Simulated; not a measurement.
Mulliken charges of C2H5NSe, SMILES `CC(N)=[Se]` from PBE/def2-TZVPP (PBE0-D4/def2-TZVP geometry).

```
atom   x (Å)   y (Å)   z (Å)  charge (e)
  C1  -0.037   1.007  -0.452      -0.233
  C2  -0.280  -0.446  -0.193       0.070
  N3   0.353  -0.939   0.872      -0.193
 Se4  -1.324  -1.467  -1.238      -0.291
  H5  -0.676   1.362  -1.255       0.105
  H6  -0.226   1.598   0.450       0.088
  H7   1.008   1.161  -0.739       0.105
  H8   0.247  -1.913   1.100       0.183
  H9   0.935  -0.362   1.456       0.166
```

Problem. By hand: the dipole of these point charges (1 e Å = 4.8032 D).

Solution. Σ q r = (0.522, 0.338, 0.557) e Å, of length 0.835 e Å = 4.01 D.

Problem. How does the dipole of the full density compare? (An estimate is asked.)

Solution. The program gave: (0.597, 0.371, 0.666) e Å, 4.65 D; the point charges give 0.86 times that, at 2° from its direction.

Point charges leave out the atoms' own dipoles, such as those of lone pairs, and Mulliken's split depends on the basis, so the close match here is no proof of good charges.

Wall times of runs on this molecule (9 atoms): PBE0-D4/def2-TZVPP single point, 3.3 s; PBE0-D4/def2-TZVP relaxation, 63 s; PBE0-D4/def2-TZVP vibrational analysis, 1.8 min. They ran on 4 threads of Arm Neoverse V1. The hosts were shared, and the program was a development build.
